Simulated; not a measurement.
Reactions of `Cc1ccccc1N`.

Gas-phase electronic energies from the program, PBE0-D4/def2-TZVP geometries. CCSD(T)/CBS is the MP2 limit (def2-TZVPP, def2-QZVPP) plus CCSD(T) − MP2 in def2-TZVPP, frozen cores. This one scheme is used for every species, atoms too. For atomizations the MP2-based limit and the directly extrapolated one differ by several kJ/mol either way, and by 10 to 25 for some Ge, Se and Sn compounds, so smaller differences from it don't rank the levels. DFT in def2-TZVPP. B3LYP here is the variant with VWN-RPA as its local correlation; programs differ in this. Open shells (•) are unrestricted, without spin–orbit coupling. Spin–orbit coupling would lower the free atoms: a little for C. One conformer a species, not always the lowest.

```json
{"reaction": "`Cc1ccccc1N` → `Cc1cccnc1C`", "ωB97M-V (eV)": "0.17", "B97M-V (eV)": "0.17", "B3LYP-D4 (eV)": "0.18", "revPBE-D4 (eV)": "0.17", "CCSD(T)/CBS(def2) (eV)": "0.17"}
{"reaction": "`Cc1ccccc1N` → `Cc1cccc(C)n1`", "ωB97M-V (eV)": "0.11", "B97M-V (eV)": "0.11", "B3LYP-D4 (eV)": "0.12", "revPBE-D4 (eV)": "0.13", "CCSD(T)/CBS(def2) (eV)": "0.12"}
{"reaction": "`Cc1ccccc1N` + H₂O → `Cc1ccccc1O` + NH₃", "ωB97M-V (eV)": "0.11", "B97M-V (eV)": "0.08", "B3LYP-D4 (eV)": "0.13", "revPBE-D4 (eV)": "0.17", "CCSD(T)/CBS(def2) (eV)": "0.17"}
{"reaction": "`Cc1ccccc1N` → 7 C• + 9 H• + N•", "ωB97M-V (eV)": "80.00", "B97M-V (eV)": "80.09", "B3LYP-D4 (eV)": "80.04", "revPBE-D4 (eV)": "80.57", "CCSD(T)/CBS(def2) (eV)": "79.50"}
{"reaction": "`Cc1ccccc1N` + H₂ → `Cc1ccccc1` + NH₃", "ωB97M-V (eV)": "-0.64", "B97M-V (eV)": "-0.64", "B3LYP-D4 (eV)": "-0.61", "revPBE-D4 (eV)": "-0.47", "CCSD(T)/CBS(def2) (eV)": "-0.68"}
```

Largest T1 diagnostic: 0.012, for `Cc1cccc(C)n1`.

Wall-clock times of runs on species here (2 to 17 atoms): CCSD(T)/def2-QZVPP single point (3 runs), 0.15 to 10 s each on 2 threads; PBE0-D4/def2-TZVP relaxation (8 runs), 0.15 to 28 s each on 2 threads, plus one NVIDIA H100 GPU for 5 of the runs. The processor was AMD EPYC 7R13 (where recorded). Some hosts and some GPUs were shared, and the program was a development build.
